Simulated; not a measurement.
Basis sets compared for [Ni(dmso-O)(NH3)5]2+ (C₂H₂₁N₅NiOS²⁺). Total charge 2; triplet. Geometry r2SCAN-D4/def2-SVP. The program on 2 threads of AMD EPYC 7R13 on a shared host and a share (18 GiB) of an NVIDIA H100 80GB HBM3; times are rough, and most runs start from earlier orbitals.

```xyz
31

Ni    0.0405    1.0711   -0.1823
O    -0.3200   -0.9976   -0.0994
S     0.2477   -2.1021    0.8493
C     1.0192   -3.3094   -0.2464
C    -1.1934   -3.0600    1.3551
H     1.3314   -4.1797    0.3509
H     0.2962   -3.6006   -1.0230
H     1.9064   -2.8361   -0.6892
H    -1.7565   -3.3566    0.4575
H    -1.8045   -2.4257    2.0118
H    -0.8497   -3.9413    1.9180
N     0.2891    3.1768   -0.4313
H     0.1626    3.7364    0.4183
H    -0.3673    3.5872   -1.1032
H     1.2133    3.4501   -0.7807
N    -1.2455    1.2959    1.5125
H    -1.8889    2.0940    1.5054
H    -0.8102    1.3281    2.4397
H    -1.8488    0.4685    1.5342
N     1.2065    0.6317   -1.9166
H     0.9401   -0.3230   -2.1770
H     2.2274    0.6093   -1.8334
H     1.0344    1.1986   -2.7528
N    -1.6996    0.9806   -1.4217
H    -1.6178    1.2506   -2.4065
H    -2.5526    1.4479   -1.1000
H    -1.9242   -0.0203   -1.4317
N     1.7439    0.9728    1.1140
H     2.6566    0.9535    0.6476
H     1.7478    0.1398    1.7131
H     1.8157    1.7596    1.7676
```

The 6-31G sets use Cartesian d functions. B3LYP takes the VWN-RPA correlation. Single mean-field runs in def2-TZVP are fitted with def2-universal-jkfit.

| level | functions | energy (Eh) | HOMO (eV) | LUMO (eV) | wall time |
| --- | --- | --- | --- | --- | --- |
| PBE-D4/def2-SVP | 266 | -2342.3740 | -11.59 | -9.45 | 3.3 s |
| B3LYP-D4/6-31G | 156 | -2343.6320 | -12.80 | -6.82 | 7.5 s |
| PBE0-D4/def2-SVP | 266 | -2342.4666 | -13.93 | -7.23 | 7.5 s |

(1) Estimate the rows for PBE-D4/def2-TZVP (with forces), B3LYP-D4/def2-TZVP, PBE0-D4/def2-TZVP (with forces).

Answers

(1) 
```csv
level,functions,energy (Eh),HOMO (eV),LUMO (eV),wall time
PBE-D4/def2-TZVP (with forces),456,-2343.2509,-11.97,-9.94,6 s
B3LYP-D4/def2-TZVP,456,-2344.2998,-13.81,-8.29,4.4 s
PBE0-D4/def2-TZVP (with forces),456,-2343.3228,-14.10,-7.66,5.5 s
```
